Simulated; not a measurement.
Reactions of `COCCO`.

Program: an electronic-structure code. Geometries: PBE0-D4/def2-TZVP. ΔE: electronic, gas phase. CCSD(T)/CBS adds triple-zeta CCSD(T) − MP2 to the extrapolated MP2 energy (def2 sets, frozen cores). This one scheme is used for every species. Open shells (•) are unrestricted, without spin–orbit coupling. For Se outer-core shells are correlated without core-valence functions, which leaves a few kJ/mol of doubt a bond. Scalar relativity is left out up to krypton. One conformer a species, not always the lowest.

Order these by ΔE at CCSD(T)/CBS, lowest first. (Estimate.)
A. `COCCO` + `OCCO` → `OCCOCCO` + CH₃OH
B. `COCCO` → `[CH2]` (triplet) + `COCO`
C. `COCCO` + `NC[SeH]` → `C[Se]CN` + `OCCO`
D. `COCCO` + `BN` → `BNCOC` + CH₃OH
E. `COCCO` → `[CH2]COC`• + `[OH]`•

C (-0.54 eV), A (+0.11 eV), D (+0.36 eV), B (+4.30 eV), E (+4.46 eV).

Largest T1 diagnostic: 0.012, for `BN`.

Wall times of runs on species here: PBE0-D4/def2-TZVP relaxation (12 runs), 1.4 to 71 s each. They ran on 2 to 4 threads of various AMD EPYC and Arm Neoverse processors (where recorded), plus one NVIDIA H100 GPU for 2 of the runs. Some shared hosts and GPUs; development build.
